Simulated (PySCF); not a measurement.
Si(F)2(Me)2 (C2H6F2Si), SMILES [Si](F)(F)(C)C. Atoms are numbered in the order given.

```xyz
11

C      1.5649     0.0000     0.9619
Si     0.0000     0.0000    -0.0275
C     -1.5649     0.0000     0.9619
F      0.0000    -1.2955    -1.0100
F      0.0000     1.2955    -1.0100
H      1.6196     0.8921     1.6059
H      2.4448     0.0000     0.2999
H      1.6196    -0.8921     1.6059
H     -2.4448     0.0000     0.2999
H     -1.6196     0.8921     1.6059
H     -1.6196    -0.8921     1.6059
```
Charge 0, spin multiplicity 1.

Coordinates come from a ωB97X-D3(BJ)/def2-SVP optimisation.

Two levels are set side by side: PBE/pcSseg-1 (PySCF) and KT2/pcSseg-1 (PySCF). GIAO shifts against CFCl3 (¹⁹F), TMS (²⁹Si), TMS (¹H), TMS (¹³C) at the same level; non-relativistic, no solvent, atoms listed together averaged. Differences are taken from unrounded values.

```
quantity                   KT2     PBE  PBE minus KT2
----------------------  ------  ------  -------------
δ(¹³C) of C1, C3 (ppm)    -0.2    -0.3           -0.1
δ(²⁹Si) of Si2 (ppm)      23.0    21.5           -1.4
δ(¹⁹F) of F4, F5 (ppm)  -175.6  -168.7            7.0
```

Rough cost on one machine, each run with all the roots and properties that it gave: KT2 against PBE within a factor of 2.
